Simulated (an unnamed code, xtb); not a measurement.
GFN2-xTB against PBE0-D3(BJ) for Sn2H6, multiplicity 1. Each level is taken at its own relaxed geometries (xtb for GFN2-xTB; the unnamed code for the rest; where no basis is named, def2-TZVP with def2 ECPs; correlated levels with the program's default frozen cores; DFT functionals carry a dispersion term only where D3 is named).

The structure compared is the lowest at PBE0-D3(BJ) among those that both levels reach and that pass the checks made (modes over 15 cm⁻¹, clear bonding, no singlet with degenerate open orbitals and, where defined, T1 under 0.022 for singlets or 0.03 for open shells and <S²> within 0.1 of the pure value). Its geometry at PBE0-D3(BJ):

```xyz
8

Sn     0.0000     0.0000    -1.3833
Sn     0.0000     0.0000     1.3833
H      1.5979     0.0000    -1.9849
H     -0.7990     1.3838    -1.9849
H     -0.7990    -1.3838    -1.9849
H      0.7990     1.3838     1.9849
H     -1.5979     0.0000     1.9849
H      0.7990    -1.3838     1.9849
```
Charge 0, spin multiplicity 1.

```json
[
 {"quantity": "mean Sn–H bond (Å)", "GFN2-xTB": "1.664", "PBE0-D3(BJ)": "1.707", "MP2": "1.688", "GFN2-xTB − PBE0-D3(BJ)": "-0.044"},
 {"quantity": "mean Sn–Sn bond (Å)", "GFN2-xTB": "2.712", "PBE0-D3(BJ)": "2.767", "MP2": "2.723", "GFN2-xTB − PBE0-D3(BJ)": "-0.055"},
 {"quantity": "highest mode (cm⁻¹)", "GFN2-xTB": "1807", "PBE0-D3(BJ)": "1945", "MP2": "2044", "GFN2-xTB − PBE0-D3(BJ)": "-139"},
 {"quantity": "harmonic zero-point energy (kcal/mol)", "GFN2-xTB": "23.10", "PBE0-D3(BJ)": "25.18", "MP2": "26.40", "GFN2-xTB − PBE0-D3(BJ)": "-2.08"}
]
```

The ab initio and DFT runs are restricted. MP2 started from a stationary point reached with PBE0-D3(BJ)/def2-TZVP with def2 ECPs. Only some starts were tried; other isomers or loose complexes may lie lower. Modes are matched by rank, not by symmetry. 

PBE0-D3(BJ) is itself an approximate functional, so these are differences between two approximations. Differences are taken before rounding.
Spin–orbit coupling is left out, which matters for heavy atoms.
Bonds are judged by distance (1.2 times the sum of covalent radii, 1.32 for bridging hydrogen, 1.5 where pieces are held stiffly; atoms across a flat four-ring of two O, N, S or halogen bridges, and doubly bridged s-block atoms, are not joined).
